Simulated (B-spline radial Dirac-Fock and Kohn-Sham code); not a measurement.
## M5 edges in EELS at 200 kV and 100 mrad, Nd to Am

These are calculated numbers from an atomic code on a B-spline grid; the model is the first Born approximation with generalised oscillator strengths from a Dirac-Hartree-Slater potential (longitudinal and transverse terms; continuum final states only, so no white lines or fine structure). Partial cross sections in barn for windows above the edge. Edges are tabulated values, any marked * orbital energies of the model.

```
 Z  element  edge (eV)  Δ = 50 eV  Δ = 100 eV  Δ = 200 eV
60       Nd      980.4       1220        2490        4500
61       Pm     1027.0       1070        2220        4060
62       Sm     1083.4        945        1990        3670
64       Gd     1189.6        686        1520        2910
65       Tb     1241.1        659        1450        2760
68       Er     1409.0        470        1080        2120
70       Yb     1528.0        379         893        1780
71       Lu     1589.0        316         776        1590
73       Ta     1735.0        229         597        1270
74        W     1809.0        199         530        1140
76       Os     1960.0        153         425         933
77       Ir     2040.0        136         383         848
78       Pt     2122.0        110         333         760
81       Tl     2389.0        104         282         610
82       Pb     2484.0        113         277         578
85       At     2787.0        136         265         497
86       Rn     2892.0        143         262         475
91       Pa     3442.0       71.4         148         288
92        U     3552.0       64.2         135         265
94       Pu     3775.0       54.2         115         228
95       Am     3890.0       48.9         105         210
```
